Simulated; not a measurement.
Input:

Input:
```yaml
crystal:
  periodic: [false, false, false]
  atoms:
    - {symbol: Ca, position_ang: [0.00000000, 0.00000000, 0.00000000]}
    - {symbol: O, position_ang: [0.00000000, 0.00000000, 2.03878289]}
    - {symbol: O, position_ang: [-0.00000000, -0.00000000, -2.03878289]}
    - {symbol: H, position_ang: [0.00000000, 0.00000000, 2.99386893]}
    - {symbol: H, position_ang: [-0.00000000, -0.00000000, -2.99386893]}
basis:
  gaussian:
    orbitals: def2-TZVPD
hamiltonian:
  xc: {name: B2PLYP}
magnetization: {spin_polarized: true, initial_magnetization: 2}
correlation: {electrons: outside_noble_gas}
```

Question: Which total energy does the run end on?

Answer: -828.92158 Eh (B2PLYP/def2-TZVPD). The basis has 134 functions.

This state (charge 0, triplet) is run at the relaxed geometry of the species with charge 0 and multiplicity 1, and is a spin state other than that species' own.
